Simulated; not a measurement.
The numbers below are computed, except where a source is named.
Species: Ta+. Configuration: [Xe] 4f14 5d3 6s1.

Level of theory: scalar-relativistic Kohn-Sham, r2SCAN, spin-polarised, spherical densities, finite nucleus; open shells are filled with parallel spins first (spin-orbit coupling, left out, can overturn this in heavy ions); meta-GGA in the generalised Kohn-Sham scheme; Fermi nuclear charge, rms radius 5.3507 fm (a radial shooting solver on a logarithmic mesh with Libxc functionals).

Energy parts (eV):
| part | energy |
|---|---|
| total | -424599.59 |
| kinetic | 466393.33 |
| electron-nucleus | -1048052.56 |
| Hartree | 165646.21 |
| exchange-correlation | -8586.57 |

Orbitals (lengths in bohr, moments of r in powers of bohr; r(90%) holds 90 % of the orbital's charge):
orbital  occ.  eigenvalue (eV)       <r^4>  r(90%)   <1/r>
1s up       1        -67444.41   6.214e-07  0.0340   85.40
1s down     1        -67444.41   6.214e-07  0.0340   85.40
2s up       1        -11619.03  0.00009391   0.122   19.97
2s down     1        -11618.85  0.00009391   0.122   19.97
2p up       3        -10181.00  0.00007338   0.115   18.15
2p down     3        -10180.86  0.00007338   0.115   18.15
3s up       1        -2676.710    0.003453   0.300   7.404
3s down     1        -2676.717    0.003453   0.300   7.404
3p up       3        -2246.937    0.003709   0.306   6.845
3p down     3        -2246.931    0.003709   0.306   6.844
3d up       5        -1744.522    0.002882   0.288   6.462
3d down     5        -1744.441    0.002882   0.288   6.462
4s up       1        -556.7890     0.08194   0.658   3.130
4s down     1        -556.6768     0.08196   0.659   3.129
4p up       3        -415.1815      0.1091   0.708   2.849
4p down     3        -415.0848      0.1091   0.708   2.849
4d up       5        -232.9715      0.1635   0.785   2.530
4d down     5        -232.8463      0.1631   0.784   2.530
4f up       7         -32.0531      0.7155    1.08   1.998
4f down     7         -31.7059      0.6487    1.06   2.009
5s up       1         -82.3253       2.848    1.60   1.201
5s down     1         -81.0409       2.723    1.58   1.212
5p up       3         -48.4468       5.846    1.91   1.004
5p down     3         -46.5002       5.326    1.87   1.022
5d up       3         -11.5099       50.10    3.29  0.6260
5d down     0          -7.9464       56.92    3.33  0.6435
6s up       1         -12.6854       150.9    4.33  0.4231

The highest occupied level is 5d up at -11.510 eV. Spin moment in Bohr magnetons: 4. The density falls to 0.001 e/bohr^3 at r = 4.33 bohr. The electron density at the nucleus is 1.394e+06 e/bohr^3 (large components only). The spin density at the nucleus is 74.80 e/bohr^3 (1s 0.52, 2s -1.12, 3s 0.66, 4s 1.87, 5s -15.08, 6s 87.95). Summed over all electrons, <r^2> = 53.01 bohr^2, which gives a Langevin (diamagnetic) susceptibility term of -42 x 10^-6 cm^3/mol. For comparison, the ionisation energy in NIST's Atomic Spectra Database is 16.2 eV (semi-empirical). In exact Kohn-Sham theory the highest level is minus the ionisation energy, but local and semilocal functionals leave it too shallow, through self-interaction and a potential that decays too fast; potentials with the right tail come closer.

The run behind this took 0.19 s (wall time) on one thread (processor not recorded).
